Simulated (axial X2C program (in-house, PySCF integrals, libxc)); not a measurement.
**Spin–orbit effects down a group: molecules with H, PBEsol**

Calculated with an in-house all-electron X2C program for linear molecules (integrals from PySCF), spin-free (one-electron X2C) or two-component (2c: spin–orbit coupling with atomic mean-field Coulomb and Gaunt terms, which also bring small scalar terms), in Dyall basis sets with cores contracted in-house; open shells are unrestricted.

Basis sets: At dyall-cv3z, F dyall-av3z, H dyall-v3z, Ts dyall-cv3z.

```json
{"molecule": "HF", "spin-free state": "M_S = 0, Λ = 0", "Re (Å)": "0.932", "ωe (cm⁻¹)": "3971.2", "De (eV)": "6.45", "2c state": "Ω = 0", "Re 2c (Å)": "0.932", "ωe 2c (cm⁻¹)": "3971.4", "De 2c (eV)": "6.45"}
{"molecule": "HAt", "spin-free state": "M_S = 0, Λ = 0", "Re (Å)": "1.710", "ωe (cm⁻¹)": "2110.6", "De (eV)": "3.35", "2c state": "Ω = 0", "Re 2c (Å)": "1.744", "ωe 2c (cm⁻¹)": "1935.4", "De 2c (eV)": "2.65"}
{"molecule": "TsH", "spin-free state": "M_S = 0, Λ = 0", "Re (Å)": "1.819", "ωe (cm⁻¹)": "1965.0", "De (eV)": "3.07", "2c state": "Ω = 0", "Re 2c (Å)": "1.971", "ωe 2c (cm⁻¹)": "1516.8", "De 2c (eV)": "2.06"}
```

(1) Work out the shifts from the spin-free to the two-component result.

Each entry is the lowest single determinant of a limited PBE0 search at one distance. De goes to single-determinant-based atoms at the same level (for ions the charge split of lowest energy) and is withheld (n/a) where an atom does not fit its ground term or J level. Main or longest-lived isotopes. Some light 2c atoms are not at their ground J level, so De misses part of their lowering (0.04 eV or less). The functionals have no current term, which raises determinants with orbital currents.

Results:

(1) 

```tsv
molecule	2c state	ΔRe (Å)	Δωe (cm⁻¹)	ΔDe (eV)
HF	Ω = 0	0.000	0.2	0.00
HAt	Ω = 0	0.034	-175.2	-0.70
TsH	Ω = 0	0.152	-448.2	-1.01
```

Shifts of one unit in the last digit are rounding.

Cost: 6 timed runs behind this (inputs of 2 atoms) took 0.67 to 3.8 s of wall time each (median 1.6 s), on one thread of Arm Neoverse V1 or Intel Xeon at 2.3 GHz (where recorded). Some hosts were shared with other jobs.
